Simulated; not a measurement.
Computed with an electronic-structure code on PBE0-D4/def2-TZVP structures; ΔE is electronic, products minus reactants. CCSD(T)/CBS adds triple-zeta CCSD(T) − MP2 to the extrapolated MP2 energy (def2 sets, frozen cores). Functionals use def2-TZVPP. One conformer a species, not always the lowest.

Reaction (substitution at a C–C bond): `CSCc1ccccc1` + `CCO` → `CCOc1ccccc1` + `CSC`

| level | ΔE (kJ/mol) |
| --- | --- |
| revPBE-D4 | 18.5 |
| BHLYP-D4 | 17.4 |
| ωB97X-V | 15.2 |
| ωB97M-V | 17.9 |
| r2SCANh | 11.4 |
| RPA@PBE/def2-TZVPP | 20.6 |
| HF/def2-QZVPP | 9.0 |
| HF/CBS(def2) | 8.9 |

Task: What does CCSD(T)/CBS give? (Best estimate.)

Result: The calculation gave: +25.1 kJ/mol. The listed levels differ from it by -6.6, -7.7, -9.9, -7.2, -13.7, -4.5, -16.1, -16.2 kJ/mol.

Largest T1 diagnostic among the species: 0.011.

The D4 term adds +8.7 kJ/mol with B3LYP and +5.2 kJ/mol with PBE0; it sums over pairs of atoms, weighted by their polarisabilities, and B3LYP, whose exchange is more repulsive, gets the larger term. At CCSD(T), def2-SVP lies −6.8 kJ/mol from the extrapolated value and def2-TZVPP −2.2 kJ/mol. From PBE to PBE0 (25 % exact exchange), in def2-TZVPP and without D4, ΔE moves by +3.3 kJ/mol.

CCSD(T)/CBS has its own doubt, a few kJ/mol and more with outer-core shells, so smaller differences from it don't rank the levels.

B3LYP here is the variant with VWN-RPA as its local correlation; programs differ in this.

Wall-clock times of runs on species here (9 to 19 atoms): CCSD(T)/def2-SVP single point (4 runs), 1.6 to 3.8 s each on 2 threads, plus one NVIDIA H100 GPU for 2 of the runs; PBE0-D4/def2-TZVP vibrational analysis (2 runs), 63 to 67 s each on 2 threads. The processor was AMD EPYC 7R13 (where recorded). Some hosts and some GPUs were shared with other jobs. The program was a development build.
